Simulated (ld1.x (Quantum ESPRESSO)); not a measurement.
# Scattering properties, PAW potential for Fr

* Element: francium (Fr)
* Generator: ld1.x (Quantum ESPRESSO) 7.5
* Type: PAW
* Functional: PBE
* Relativity: scalar-relativistic
* Frozen core: [Xe] 4f14 5d10
* Valence charge: 9
* Reference configuration: 6s2 6p6 7s1 7p0
* Partial waves: 6s (bound): rcut 2.70, rcutus 3.35 bohr; 7s (bound): rcut 2.70, rcutus 3.35 bohr; 6p (bound): rcut 3.30, rcutus 3.50 bohr; 7p (bound, empty): rcut 3.30, rcutus 3.50 bohr; 6d channel at 0.05 Ry: rcut 2.65, rcutus 3.55 bohr
* Local potential: all-electron potential smoothed inside 3.05 bohr (lloc = -1)
* Core correction: Bessel-smoothed model core, default radius (core density twice the valence density)
* Augmentation charge: PSQ, inside the norm-conserving radii

The phase is arctan(r·u′/u) with u = r·R(r), unwrapped; energies in Ry, scanned from -4 to 5 Ry. A pole is an energy at which the radial function vanishes at the test radius. The pseudo phase is shifted by a multiple of π to meet the all-electron one at the reference energy, and phase errors are pseudo minus all-electron; the curves can meet again beyond the range given. Levels narrower than the energy grid can be missing from the lists of poles.

| channel | radius (bohr) | reference energy (Ry) | poles, all-electron | poles, pseudo | unbroken range about the reference energy with phases within 0.05 rad | phase error 1 Ry above the reference energy (rad) |
| --- | --- | --- | --- | --- | --- | --- |
| s | 3.87 | -0.16 | -2.06, 1.45 | -2.06, 1.48 | below 2.8 | +0.003 |
| p | 3.87 | -0.04 | -0.77, 2.54 | -3.31, -0.77, 2.47 | -3.2 to 4.3 | -0.041 |
| d | 3.87 | 0.05 | 0.77, 4.33 | 0.76, 3.90 | below 1.7 | -0.007 |

The ghost test of this file was not conclusive. Its overlap operator is not positive definite in a basis up to 400 Ry (lowest eigenvalue p -0.17), so the file is unfit for use: the generalised eigenproblem breaks down once the basis is large enough, and its test numbers describe a broken file.

Phases in the s channel:

```
E (Ry)  all-electron  pseudo
 -4.00         1.431   1.431
 -3.52         1.419   1.419
 -3.04         1.403   1.403
 -2.56         1.375   1.375
 -2.08        -1.495  -1.495
 -1.60        -1.782  -1.782
 -1.12        -1.850  -1.850
 -0.64        -1.983  -1.982
 -0.16        -2.494  -2.494
  0.32        -4.148  -4.146
  0.80        -4.559  -4.556
  1.28        -4.684  -4.680
  1.76        -4.758  -4.750
  2.24        -4.825  -4.811
  2.72        -4.921  -4.885
  3.20        -5.169  -5.023
  3.68        -6.670  -5.530
  4.16        -7.545  -7.172
  4.64        -7.707  -7.590
```

Time and hardware: the calculation behind this took 2 s on one thread (processor not recorded).
